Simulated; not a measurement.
Reaction (formal exchange of groups at the Sb–C bond): `C[CH2][SbH2]` + `F[SiH2]C=S` → `F[SiH2][SbH2]` + `CCC=S`

Isolated molecules relaxed with PBE0-D4/def2-TZVP; ΔE leaves out vibrations. CCSD(T)/CBS adds triple-zeta CCSD(T) − MP2 to the extrapolated MP2 energy (def2 sets, frozen cores). Functionals use def2-TZVPP. HSE06 is defined as in plane-wave codes. Elements past krypton have def2 core potentials. For Sb outer-core shells are correlated without core-valence functions, which leaves a few kJ/mol of doubt a bond. Each species was taken in one conformer, which may not be the lowest.

| level | ΔE (kcal/mol) | difference from CCSD(T)/CBS |
| --- | --- | --- |
| LDA (SPW92) | -12.9 | -4.5 |
| PBE-D4 | -11.5 | -3.1 |
| BLYP-D4 | -9.3 | -0.9 |
| r2SCANh-D4 | -11.1 | -2.7 |
| HSE06-D4 | -11.9 | -3.5 |
| BHLYP-D4 | -10.4 | -2.0 |
| ωB97M-V | -9.4 | -1.0 |
| r2SCAN0 | -11.5 | -3.1 |
| BHLYP | -10.8 | -2.4 |
| CAM-B3LYP | -10.4 | -2.0 |
| RPA@PBE/def2-TZVPP | -6.6 | 1.8 |
| MP2/def2-SVP | -10.6 | -2.2 |
| CCSD(T)/def2-SVP | -11.0 | -2.6 |
| HF/def2-QZVPP | -11.0 | -2.6 |
| MP2/def2-QZVPP | -8.0 | 0.4 |
| MP2/CBS(def2) | -8.3 | 0.1 |
| CCSD(T)/CBS | -8.4 | 0 |

Largest T1 diagnostic among the species: 0.015.

In def2-TZVPP, CCSD(T) changes the Hartree–Fock value by +3.3 kcal/mol (the triples alone add +0.4 kcal/mol) and MP2 changes it by +3.4 kcal/mol. Leaving LDA and LC-ωPBE aside and taking each functional with its dispersion term where it has one, the values spread over 2.6 kcal/mol, from HSE06-D4 to BLYP-D4. LDA lies −1.1 kcal/mol from PBE without D4.

CCSD(T)/CBS has its own doubt, a few kJ/mol and more with outer-core shells, so smaller differences from it don't rank the levels.

Wall times of runs on species here (7 to 10 atoms): BLYP-D4/def2-TZVPP single point (4 runs), 1.8 to 2.8 s each; PBE0-D4/def2-TZVPP single point (4 runs), 2.5 to 3.9 s each; CCSD(T)/def2-SVP single point (4 runs), 2 to 6.5 s each; B97M-V/def2-TZVPP single point (4 runs), 8.5 to 14 s each; MP2/def2-QZVPP single point (4 runs), 13 to 29 s each; PBE0-D4/def2-TZVP vibrational analysis (4 runs), 83 s to 3 min each. They ran on 2 threads of AMD EPYC 7B13 or Arm Neoverse V1 (where recorded). Some hosts were shared with other jobs. The program was a development build.
